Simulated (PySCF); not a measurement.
## BAt: from constants to spectrum

RHF-CCSD(T) constants of BAt, ¹Σ⁺ (singlet), closed shell (PySCF, scalar-relativistic core potentials, basis sets B def2-SVPD, At def2-SVPD with ECP60; masses 11.0093 and 209.9871 u):

```
ωe              : 527.4 cm⁻¹
ωexe            : 2.51 cm⁻¹
Be              : 0.31827 cm⁻¹
αe              : 0.00231 cm⁻¹
D (centrifugal) : 4.64e-07 cm⁻¹
De to B + At    : 3.14 eV
```

(1) Estimate the standard entropy (1 bar) and heat capacity of the ideal gas at 298.15 K, rigid rotor with B0 and harmonic oscillator at the fundamental.

Correlated steps freeze 5 core orbitals. Correlated levels converge slowly with the basis: in double zeta they bind strong bonds too weakly, by up to about 1 eV, and carry superposition errors of some tenths. Spin–orbit coupling is left out, which matters for elements this heavy, above all for dissociation energies. Where the molecule has an RHF reference, its open-shell atoms are computed with UHF. The CCSD T1 diagnostic is raised, a sign that a single reference may not be enough here.

## Answers

(1) Translation (Sackur–Tetrode, M = 221.00 u): 176.2 J/(mol K). Rotation: q = kT/(σB0) = 653 with σ = 1, 62.2. Vibration: x = hcν0/kT = 2.52, 2.53. S° = 240.9 J/(mol K); Cp = 7R/2 + 5.02 = 34.1 J/(mol K).
